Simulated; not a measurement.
Total energies of GaMe2Cl (C2H6ClGa) from the program at r2SCAN-D4/def2-TZVPD, gas phase (1 Eh = 27.2114 eV = 2625.5 kJ/mol). The reference geometry is relaxed at PBE-D4/def2-SVP.

Cartesian coordinates in Å:
```
Ga -0.353 -0.399 -0.070
C -1.155 1.399 0.004
H -0.852 1.978 -0.893
H -0.793 1.950 0.896
H -2.258 1.336 0.034
C 1.525 -0.979 0.063
H 1.873 -0.860 1.110
H 2.177 -0.353 -0.581
H 1.628 -2.041 -0.227
Cl -1.794 -2.031 -0.336
```

```tsv
state	geometry	energy (Eh)
charge 0 singlet	reference	-2464.90099
charge -1 doublet	reference	-2464.88201
free Ga atom (doublet)	–	-1924.78982
free C atom (triplet)	–	-37.83299
free H atom (doublet)	–	-0.49993
free Cl atom (doublet)	–	-460.11735
```

(1) Work out the vertical electron affinity, to the doublet.

(2) What is the binding energy per atom against free atoms?

(1) E(charge 0 singlet) − E(charge -1 doublet) = -2464.90099 − (-2464.88201) = -0.01898 Eh = -0.52 eV; negative, so the extra electron isn't bound.

(2) Atoms: 1 × (-1924.78982) + 2 × (-37.83299) + 6 × (-0.49993) + 1 × (-460.11735) = -2463.57273 Eh. Binding: -2463.57273 − (-2464.90099) = 1.32826 Eh = 36.14 eV, or 3.61 eV for each of 10 atoms (no zero-point energy, no counterpoise term).

At r2SCAN-D4/def2-TZVPD the highest occupied level of the charge -1 doublet lies above zero (up to 2.13 eV). By energy differences it is unbound by 0.52 eV (vertical, to the charge 0 singlet, at r2SCAN-D4/def2-TZVPD) and held by the finite basis.

Time and hardware: of two timed runs behind this (r2SCAN-D4/def2-TZVPD single point; inputs of 10 atoms), the shorter took 4.8 s of wall time and the longer 28 s, on 4 threads of Arm Neoverse V2. Launch command: `dft run in.yaml --threads 4 --pin off --events-out ev --progress --plain --max-ram 3916MiB`. The hosts were shared, and the program was a development build.
